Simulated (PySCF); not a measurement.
Someone meant to run CASSCF(8,9)/STO-3G (PySCF) on H$_{4}$BFGeO, singlet, geometry from GFN2-xTB.

Input for PySCF:
```python
from pyscf import gto, scf, mcscf
import numpy

mol = gto.M(
    atom='''
B     0.002356   -0.848642    0.566504
F    -0.934482   -1.793674    0.426280
Ge   -0.004712    0.827441   -0.552945
H     0.144868    0.594583   -2.020200
H    -1.260646    1.630297   -0.468675
H     1.082758    1.785482   -0.211062
O     0.954917   -1.032875    1.466931
H     0.943033   -1.839194    1.989707
''',
    basis='sto-3g',
    charge=0,
    spin=0,
    verbose=4,
)

mf = scf.RHF(mol)
mf.kernel()
mc = mcscf.CASSCF(mf, 9, 9)
mc.fix_spin_(ss=0.0)
mc.kernel()
occ = numpy.linalg.eigvalsh(mc.fcisolver.make_rdm1(mc.ci, mc.ncas, mc.nelecas))[::-1]
ss = mc.fcisolver.spin_square(mc.ci, mc.ncas, mc.nelecas)[0]
print('natural occupations', occ.round(4), ' <S^2>', round(ss, 4))
```

It wrote (shortened):

```
******** <class 'pyscf.scf.hf.RHF'> ********
method = RHF
initial guess = minao
damping factor = 0
level_shift factor = 0
DIIS = <class 'pyscf.scf.diis.CDIIS'>
diis_start_cycle = 1
diis_space = 8
diis_damp = 0
SCF conv_tol = 1e-09
SCF conv_tol_grad = None
SCF max_cycles = 50
direct_scf = True
direct_scf_tol = 1e-13
Set gradient conv threshold to 3.16228e-05
Initial guess from minao.
init E= -2248.11968589944
  HOMO = -0.543647609586323  LUMO = -0.010481299448664  gap/eV = 14.50819
cycle= 1 E= -2250.32828435116  delta_E= -2.21  |g|= 0.583  |ddm|= 3.25
  HOMO = -0.314580293484986  LUMO = 0.291056348327487  gap/eV = 16.48021
cycle= 2 E= -2250.4512126078  delta_E= -0.123  |g|= 0.13  |ddm|= 0.973
  HOMO = -0.333782932703069  LUMO = 0.314432859751144  gap/eV = 17.63885
cycle= 3 E= -2250.45671318949  delta_E= -0.0055  |g|= 0.0298  |ddm|= 0.189
  HOMO = -0.347011506084861  LUMO = 0.306913353830016  gap/eV = 17.79420
cycle= 4 E= -2250.45710398919  delta_E= -0.000391  |g|= 0.00626  |ddm|= 0.0523
  HOMO = -0.346591023590183  LUMO = 0.306801140215624  gap/eV = 17.77971
cycle= 5 E= -2250.45712421805  delta_E= -2.02e-05  |g|= 0.00123  |ddm|= 0.0137
  HOMO = -0.346375668100536  LUMO = 0.307242643485308  gap/eV = 17.78586
cycle= 6 E= -2250.45712513646  delta_E= -9.18e-07  |g|= 0.000445  |ddm|= 0.00246
  HOMO = -0.346375696592542  LUMO = 0.307247615783691  gap/eV = 17.78600
cycle= 7 E= -2250.45712527516  delta_E= -1.39e-07  |g|= 9.05e-05  |ddm|= 0.00111
  HOMO = -0.346385509930949  LUMO = 0.307230118556428  gap/eV = 17.78579
cycle= 8 E= -2250.45712528256  delta_E= -7.41e-09  |g|= 1.59e-05  |ddm|= 0.000278
  HOMO = -0.346381766661762  LUMO = 0.307231600247492  gap/eV = 17.78573
cycle= 9 E= -2250.45712528276  delta_E= -1.97e-10  |g|= 2.46e-06  |ddm|= 4.72e-05
  HOMO = -0.346381615797073  LUMO = 0.307231664016371  gap/eV = 17.78572
Extra cycle  E= -2250.45712528277  delta_E= -7.73e-12  |g|= 1.07e-06  |ddm|= 4.75e-06
converged SCF energy = -2250.45712528277
Traceback (most recent call last):
  File "input.py", line 25, in <module>
  File "site-packages/pyscf/mcscf/mc1step.py", line 870, in kernel
  File "site-packages/pyscf/mcscf/casci.py", line 875, in check_sanity
  File "site-packages/pyscf/mcscf/casci.py", line 825, in ncore
AssertionError
```

**Question.** What went wrong, and how is it mended?

**Answer.** The active electrons leave an odd number for the core. The run stops with an error: `AssertionError`. Mend: 8 active electrons.
```diff
 mf.kernel()
-mc = mcscf.CASSCF(mf, 9, 9)
+mc = mcscf.CASSCF(mf, 9, 8)
 mc.fix_spin_(ss=0.0)
```
The mended run converges to -2250.51249 Eh.
